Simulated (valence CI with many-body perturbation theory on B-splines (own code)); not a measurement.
**Questions on Cn XXXI**

Computed by valence CI with perturbative core correlation (CI+MBPT): four valence electrons over a frozen Dirac-Fock core [Xe] 4f14 5d10, radial functions for each j: 8 s, 8 p, 9 d, 9 f, 6 g, 3 h, 2 i, with the one-electron correlation potential Σ1 (screened to all orders), the two-electron term Σ2, the three-electron term Σ3, Breit, model QED; selected single and double excitations, second order for the rest, scaled by the run's own slope (own B-spline code, finite nucleus).

No measured spectrum was set against this ion. As an estimate, large intervals hold to a few tenths of a per cent, small ones and those within an open d or f shell to about a per cent. Core correlation moves these levels by up to 14000 cm⁻¹, and in measured spectra 5 to 20 % of such shifts remained as error; rates that hang on mixing are uncertain with them. The start configuration was taken from a lighter ion of the sequence.

Levels are named by their leading jj configuration (3d3/2^4 stands for four electrons in 3d with j = 3/2), which in mixed levels can hold well under half, so a name can repeat and another be missing.

Rates and lifetimes use the calculated energies. Strong lines usually hold to 10 to 20 %, long lifetimes can be off by a factor of two.

Problem. What is the ground level?

Solution. (5f5/2^4) J=4, composition 43 % 5f4 5I + 37 % 5f4 3H + 8 % 5f4 1G, g = 0.762.

Problem. Name the longest-lived excited levels whose lifetime is computed, and their main decay.

Solution. (5f5/2^4) J=2 at 20352 cm⁻¹ lives 116 s, mostly by E2 to (5f5/2^4) J=4; (5f5/2^3 5f7/2) J=8 at 80994 cm⁻¹ lives 3.96 s, mostly by M1 to (5f5/2^3 5f7/2) J=7; (5f5/2^3 5f7/2) J=7 at 77924 cm⁻¹ lives 619 ms, mostly by M1 to (5f5/2^3 5f7/2) J=6.

Problem. How well does LS coupling describe the low levels?

Solution. Among the lowest 20 levels the leading LS term, summed over configurations, holds 42 % on average. For single configurations the figures are 42 % in LS and 94 % in jj coupling. Terms mix most in the J = 5 level at 94406 cm⁻¹, where the leading one holds 25 %.

Problem. Where does the other parity begin?

Solution. At (5f5/2^3 6s) J=4, 61298 cm⁻¹.

Problem. What is the ionisation energy?

Solution. 835.31 eV.

Run time: the calculation behind this took 6.7 min of wall time on one thread of Intel Xeon at 2.3 GHz. The host was shared with other jobs.
